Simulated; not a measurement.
Species: Am II. Configuration: [Rn] 5f7 6f1 (not the ground configuration). Calculated with a radial shooting solver on a logarithmic mesh with Libxc functionals: scalar-relativistic Kohn-Sham, r2SCAN, spin-polarised, spherical densities, finite nucleus; open shells are filled with parallel spins first (spin-orbit coupling, left out, can overturn this in heavy ions); meta-GGA in the generalised Kohn-Sham scheme; Fermi nuclear charge, rms radius 5.9048 fm.

Local quantities along the radius. ELF = 1/(1 + alpha^2) is the electron localisation function; alpha = (tau - tau_W)/tau_unif compares the Pauli kinetic energy density with that of the uniform gas (summed over spins); -r V(r) is the screened charge that the Kohn-Sham potential of spin up presents (atomic units); 4 pi r^2 rho is in e/bohr. tau is taken from the large components.

r (bohr)    ELF    alpha  -r V(r)  4 pi r^2 rho
0.001491  0.999  0.02591    94.05         42.37
0.001763  0.999  0.02922    93.86         51.24
0.002103  0.999  0.03378    93.62         61.86
0.002487  0.998  0.03958    93.36         73.17
0.002966  0.998  0.04790    93.04         85.95
0.003537  0.996  0.05967    92.66         99.18
0.004184  0.994  0.07590    92.24         111.5
0.004989  0.990   0.1013    91.72         123.1
0.005901  0.981   0.1387    91.15         131.9
0.007037  0.961   0.2012    90.46         137.4
0.008391  0.915   0.3044    89.66         138.6
0.009926  0.822   0.4650    88.76         135.7
0.01184   0.655   0.7257    87.63         129.7
0.014     0.474    1.053    86.38         123.8
0.0167    0.354    1.350    84.97         121.3
0.01991   0.345    1.379    83.43         126.4
0.02355   0.436    1.138    81.68         139.8
0.02808   0.591   0.8326    79.71         160.3
0.03322   0.707   0.6432    77.56         179.0
0.03961   0.746   0.5841    75.01         188.6
0.04724   0.683   0.6817    72.17         182.2
0.05588   0.522   0.9566    69.15         165.3
0.06663   0.367    1.313    65.72         150.6
0.07882   0.377    1.285    62.22         152.4
0.09399   0.545   0.9136    58.50         169.8
0.1121    0.688   0.6727    54.44         182.7
0.1326    0.680   0.6857    50.29         171.1
0.1581    0.485    1.031    45.70         138.4
0.1885    0.310    1.491    40.98         114.7
0.223     0.420    1.174    36.84         118.7
0.2659    0.653   0.7290    32.46         132.8
0.3146    0.715   0.6306    28.33         125.7
0.3751    0.593   0.8285    24.20         92.71
0.4473    0.348    1.369    20.39         59.83
0.5291    0.332    1.419    17.19         46.08
0.6309    0.566   0.8762    14.47         43.39
0.7463    0.647   0.7386    11.92         38.73
0.89      0.547   0.9093    9.501         29.27
1.061     0.433    1.145    7.533         20.57
1.255     0.450    1.106    6.045         15.33
1.497     0.550   0.9043    4.839         11.47
1.771     0.586   0.8403    3.961         7.929
2.112     0.502   0.9963    3.215         4.508
2.518     0.297    1.539    2.706         2.054
2.979     0.096    3.071    2.251        0.7762
3.552     0.011    9.384    2.031        0.2332
4.201     0.002    25.26    1.871       0.08757
5.01      0.003    18.05    2.131       0.07487
5.974     0.009    10.22    1.739        0.1037
7.067     0.018    7.429    1.707        0.1337
8.427     0.024    6.407    1.701        0.1390
9.968     0.023    6.500    1.665        0.1149
11.89     0.015    8.194    1.594       0.06808
14.17     0.005    13.66    1.462       0.02652
16.77     0.001    30.26    1.302      0.006800
19.99     0.000    99.38    1.151     0.0009582

On this mesh the ELF has minima near r = 0.020, 0.067, 0.19, 0.53, 1.1 bohr, which separate the shells, and maxima near 0.040 (0.75), 0.11 (0.69), 0.31 (0.72), 0.75 (0.65), 1.8 (0.59).

Run time: the calculation behind this needed 0.54 s of wall time on one thread (processor not recorded).
